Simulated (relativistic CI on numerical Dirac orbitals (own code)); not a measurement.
Energy levels of Lv LXIX

These numbers are calculated, not measured: Dirac-Coulomb-Breit CI, orbitals from a KLI potential per configuration, model QED (radiative potential, 1s self-energy scaled to tabulated hydrogen-like ionisation energies up to Z = 110 and extrapolated), unscaled Slater integrals (own radial code, finite nucleus).

CI space (outside the closed core [Ar] 3d10): 4s²4p⁶4d¹⁰4f², 4s²4p⁶4d⁹4f³, 4s²4p⁶4d¹⁰4f5s, 4s²4p⁵4d¹⁰4f³, 4s²4p⁶4d¹⁰5s², 4s²4p⁶4d¹⁰4f5p, 4s²4p⁶4d⁹4f²5s, 4s4p⁶4d¹⁰4f³, 4s²4p⁶4d¹⁰5s5p, 4s²4p⁶4d¹⁰4f5d, 4s²4p⁶4d⁹4f²5p, 4s²4p⁶4d¹⁰4f5f, 4s²4p⁶4d¹⁰4f5g, 4s²4p⁶4d¹⁰5p5d, 4s²4p⁵4d¹⁰4f²5s, 4s²4p⁶4d¹⁰4f6s, 4s²4p⁶4d¹⁰4f6p, 4s²4p⁶4d¹⁰4f6d, 4s²4p⁶4d¹⁰4f6g, 4s4p⁶4d¹⁰4f5s², 4s²4p⁶4d¹⁰4f7s, 4s²4p⁶4d¹⁰5s5d, 4s²4p⁶4d⁹5s²5d, 4s²4p⁶4d¹⁰5p², 4s²4p⁶4d⁹5s5p², 4s²4p⁶4d¹⁰5d², 4s²4p⁶4d⁹5s5d². Double excitations out of closed p, d and f shells are left out; levels of such configurations are missing from the list, as are those of other unlisted configurations, and high levels can miss mixing partners.

The lowest level is 4s²4p⁶4d¹⁰4f² ³H4, with 77 % of that term; Hund's rules for 4s²4p⁶4d¹⁰4f² give ³H with J = 4, in agreement.

```tsv
No.	Configuration	Term	J	E (eV)	%	Next component (%)
1	4s²4p⁶4d¹⁰4f²	³H	4	0.000	77	20 ¹G
2	4s²4p⁶4d¹⁰4f²	³F	2	7.256	63	32 ¹D
3	4s²4p⁶4d¹⁰4f²	³P	0	26.112	67	33 ¹S
4	4s²4p⁶4d¹⁰4f²	³H	5	54.393	100	
5	4s²4p⁶4d¹⁰4f²	¹G	4	57.835	42	38 ³F
6	4s²4p⁶4d¹⁰4f²	³F	3	58.542	100	
7	4s²4p⁶4d¹⁰4f²	¹I	6	66.902	76	24 ³H
8	4s²4p⁶4d¹⁰4f²	³P	2	67.343	53	28 ³F
9	4s²4p⁶4d¹⁰4f²	³P	1	72.751	100	
10	4s²4p⁶4d¹⁰4f²	³H	6	112.738	76	24 ¹I
11	4s²4p⁶4d¹⁰4f²	³F	4	114.135	59	37 ¹G
12	4s²4p⁶4d¹⁰4f²	¹D	2	124.301	49	42 ³P
13	4s²4p⁶4d¹⁰4f²	¹S	0	142.771	67	33 ³P
14	4d⁹4f³(2H°)	³G°	4	414.058	22	21 ⁵H°
15	4d⁹4f³(4I°)	⁵H°	3	416.243	34	26 ³G°
16	4d⁹4f³(4I°)	⁵G°	2	417.378	60	33 ³F°
17	4d⁹4f³(2H°)	³H°	5	417.879	23	21 ³I°
18	4d⁹4f³(4I°)	³L°	7	420.496	33	21 ³K°
19	4d⁹4f³(4I°)	³K°	6	420.675	25	22 ³I°
20	4d⁹4f³(2D°)	³D°	2	422.576	29	18 ³P°
21	4d⁹4f³(2D°)	³P°	1	425.500	28	19 ⁵D°
22	4d⁹4f³(2D°)	³G°	4	427.761	27	18 ³F°
23	4d⁹4f³(2D°)	³F°	3	430.516	26	23 ³D°
24	4d⁹4f³(2F°)	³P°	0	434.562	49	45 ⁵D°
25	4d⁹4f³(2F°)	³F°	3	440.481	24	16 ⁵G°
26	4d⁹4f³(2F°)	³H°	5	441.124	25	18 ³I°
27	4d⁹4f³(2F°)	³P°	1	443.051	25	20 ⁵D°
28	4d⁹4f³(2F°)	³D°	2	444.609	23	16 ³F°
29	4d⁹4f³(2F°)	³G°	4	445.431	23	20 ³H°
30	4d⁹4f³(4I°)	⁵H°	5	465.693	39	16 ⁵G°
31	4d⁹4f³(2G°)	³F°	4	468.884	22	15 ⁵D°
32	4d⁹4f³(4I°)	⁵L°	8	469.278	45	30 ³L°
33	4d⁹4f³(4I°)	⁵I°	6	469.512	38	20 ⁵H°
34	4d⁹4f³(4I°)	⁵G°	3	469.876	27	17 ³G°
35	4d⁹4f³(2K°)	³H°	4	470.566	35	34 ⁵G°
36	4d⁹4f³(4I°)	⁵G°	3	470.759	30	19 ⁵F°
37	4d⁹4f³(4I°)	⁵K°	7	470.866	41	18 ³I°
38	4d⁹4f³(4I°)	³I°	5	473.291	31	24 ³G°
39	4d⁹4f³(4F°)	⁵D°	2	475.128	32	23 ⁵P°
40	4d⁹4f³(2G°)	³F°	3	475.539	30	19 ³D°
41	4d⁹4f³(2K°)	³M°	9	475.551	35	23 ¹M°
42	4d⁹4f³(2K°)	³H°	4	475.722	28	21 ¹G°
43	4d⁹4f³(4I°)	³K°	6	476.202	29	29 ³H°
44	4d⁹4f³(4F°)	⁵G°	5	476.581	30	19 ³G°
45	4d⁹4f³(4F°)	³F°	2	477.408	27	13 ⁵S°
```

Energies count from the lowest computed level; ° marks odd parity. Percentages are summed over parent terms; the parents shown are those of the largest component, closed shells are left out there.

The mean weight of the leading LS term, summed over parents, in these 45 levels is 43 %, and that of the leading jj configuration (from the same eigenvectors) 98 %, so jj coupling describes them better and the LS labels are nominal.

At this charge energies of transitions that change n are usually good to better than 1 %, and those within a shell (Δn = 0) to a few per cent.

LS names give the leading component of a level, which can be under half, so a name can repeat, a term be missing and a line seem to break the LS rules.

Time and hardware: the calculation behind this took 3.7 s (wall time) on one thread of Arm Neoverse V1. The host was shared with other jobs.
